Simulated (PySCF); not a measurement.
C6H8N2S.
Atom-mapped SMILES: `[CH3:1][c:2]1[n:3][n:4][s:5][c:6]1[CH:7]1[CH2:8][CH2:9]1`

NICS = −σ at a ghost point: NICS(0) at the centroid of the ring atoms, NICS(1) 1 Å to either side along the normal of their mean plane, zz for the tensor component along that normal. Level: GIAO PBE0/pcSseg-1 (PySCF, non-relativistic, gas phase) on the GFN2-xTB geometry, one conformer.

Rings: 1. C2–N3–N4–S5–C6; 2. C7–C8–C9.

```tsv
set	NICS(0)	NICS(1), two faces	NICS(1)zz, two faces
P	-41.7	-6.9 / -7.8	-24.5 / -23.4
Q	-10.7	-12.4 / -12.4	-28.1 / -28.1
```

Question: Which set (ppm) belongs to which ring?

Answer: P = 2, Q = 1.
- 1 (5-membered ring with 2 N and S; formal bonds all aromatic): mean NICS(1)zz -28.1 ppm, shielded. The ring is flat and has no four-coordinate atom; by the NICS criterion it is aromatic.
- 2 (3-membered carbocycle; formal bonds all single): mean NICS(1)zz -23.9 ppm, shielded. C7, C8, C9 have four or more neighbours, and the NICS criterion for π rings isn't applied.

Question: How do the rings differ in shape?

Answer: 
```tsv
ring	bond lengths (Å)	rms pucker (Å)	HOMA	nearest outside atom to a NICS(1) probe (Å)
1	1.342, 1.255, 1.661, 1.721, 1.386	0.00	–	carbon 2.85
2	1.509, 1.490, 1.509	0.00	–	hydrogen 1.45
```

Conformer computed: `[CH3:1][c:2]1[n:3][n:4][s:5][c:6]1[CH:7]1[CH2:8][CH2:9]1`: S5–C6–C7–C8 35°.

Time and hardware: the PBE0/pcSseg-1 NMR shielding run behind this (17 atoms in its input) took 2 min (wall time) on one thread (processor not recorded).
